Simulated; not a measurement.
Reactions of `NC(Cl)=[CH][AlH2]`.

Isolated molecules relaxed with PBE0-D4/def2-TZVP; ΔE leaves out vibrations. CCSD(T)/CBS is the MP2 limit (def2-TZVPP, def2-QZVPP) plus CCSD(T) − MP2 in def2-TZVPP, frozen cores. Double bonds are as drawn, so ΔE can hold a change between cis and trans. Functionals use def2-TZVPP. For Ga outer-core shells are correlated without core-valence functions, which leaves a few kJ/mol of doubt a bond. Scalar relativity is left out up to krypton. One conformer a species, not always the lowest. Close contacts that the SMILES don't draw, and that count in the energies: H···Al 2.01 Å in `[AlH2][S][AlH][SiH3]`.

```
                                                                         reaction  PBE0-D4 (kcal/mol)  HF/CBS(def2) (kcal/mol)  MP2/CBS(def2) (kcal/mol)  CCSD(T)/CBS(def2) (kcal/mol)
            `N/C(Cl)=[CH]/[AlH2]` + `C[SiH2]N` → `C[SiH2][NH][AlH2]` + `C=C(N)Cl`               -17.6                    -20.8                     -19.1                         -19.7
  `N/C(Cl)=[CH]/[AlH2]` + `[SiH3][AlH][SH]` → `[AlH2][S][AlH][SiH3]` + `C=C(N)Cl`               -25.0                    -19.3                     -24.7                         -24.4
`N/C(Cl)=[CH]/[AlH2]` + `[CH2]1[NH][AlH]1` → `[AlH2][N]1[CH2][AlH]1` + `C=C(N)Cl`               -16.9                    -20.9                     -19.0                         -19.1
         `N/C(Cl)=[CH]/[AlH2]` + `O[SiH](O)O` → `O[SiH](O)[O][AlH2]` + `C=C(N)Cl`               -29.2                    -36.8                     -31.6                         -32.2
                      `N/C(Cl)=[CH]/[AlH2]` + `NCF` → `FC[NH][AlH2]` + `C=C(N)Cl`               -13.2                    -16.7                     -14.9                         -15.5
            `N/C(Cl)=[CH]/[AlH2]` + `[OH][GaH2]` → `[AlH2][O][GaH2]` + `C=C(N)Cl`               -27.1                    -35.0                     -29.4                         -29.8
```

Largest T1 diagnostic: 0.015, for `[OH][GaH2]`.

Wall times of runs on species here (5 to 12 atoms): PBE0-D4/def2-TZVPP single point (14 runs), 1.1 to 8.5 s each on 2 to 4 threads; MP2/def2-QZVPP single point (13 runs), 6 to 48 s each on 2 to 4 threads; PBE0-D4/def2-TZVP relaxation (14 runs), 8 s to 2.3 min each on 2 to 4 threads; PBE0-D4/def2-TZVP vibrational analysis (11 runs), 32 s to 4.4 min each on 2 threads. They ran on Arm Neoverse V1 or Arm Neoverse V2 (where recorded). Some hosts were shared with other jobs. The program was a development build.
